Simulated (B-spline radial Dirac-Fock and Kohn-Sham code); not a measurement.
## Magnetic form factor of the 4d shell of Md⁶⁴⁺

System: Md⁶⁴⁺, configuration [Kr] 4d1.

The run's input, task.json:

```json
{"items": [{
  "Z": 101,
  "q": 64,
  "cfg": [[1, 0, 2], [2, 0, 2], [2, 1, 6], [3, 0, 2], [3, 1, 6], [3, 2, 10], [4, 0, 2], [4, 1, 6], [4, 2, 1]],
  "A": 258,
  "rrms": 5.8921,
  "do": ["scatter"],
  "s": [0.0, 0.07, 0.09, 0.11, 0.14, 0.18, 0.22, 0.28, 0.34, 0.43, 0.53, 0.66, 0.82, 1.02, 1.27, 1.58, 1.96, 2.44, 3.04, 3.78, 4.7, 5.85, 7.28],
  "pz": [0, 0.1, 0.2, 0.3, 0.4, 0.5, 0.6, 0.8, 1.0, 1.2, 1.4, 1.6, 1.8, 2.0, 2.5, 3.0, 4.0, 5.0, 7.0, 10.0, 15.0, 20.0, 30.0, 40.0, 60.0, 100.0],
  "hv_scatter": [1000, 5000, 10000, 17479.3, 20000, 30000, 500000, 1000000]
}]}
```

Launch: `python xray_run.py task.json out`

Method: relativistic Hartree-Fock (Dirac-Fock) wave functions, averaged over the configuration. Computed with a radial B-spline solver. ⟨j_K⟩ is the integral of the 4d radial density with the spherical Bessel function j_K(4πsr), s = sin θ/λ.

```
s (Å⁻¹)    ⟨j0⟩    ⟨j2⟩    ⟨j4⟩
      0  1.0000  0.0000  0.0000
   0.07  0.9971  0.0012  0.0000
   0.09  0.9952  0.0019  0.0000
   0.11  0.9928  0.0029  0.0000
   0.14  0.9883  0.0047  0.0000
   0.18  0.9808  0.0077  0.0000
   0.22  0.9714  0.0114  0.0000
   0.28  0.9541  0.0182  0.0001
   0.34  0.9330  0.0265  0.0003
   0.43  0.8947  0.0413  0.0006
   0.53  0.8439  0.0605  0.0014
   0.66  0.7673  0.0885  0.0033
   0.82  0.6616  0.1251  0.0073
   1.02  0.5218  0.1689  0.0156
   1.27  0.3536  0.2116  0.0316
   1.58  0.1816  0.2354  0.0584
```

Radial moments of the shell: ⟨r²⟩ = 0.08108, ⟨r⁴⟩ = 0.009556, ⟨r⁶⟩ = 0.001461 in powers of bohr.
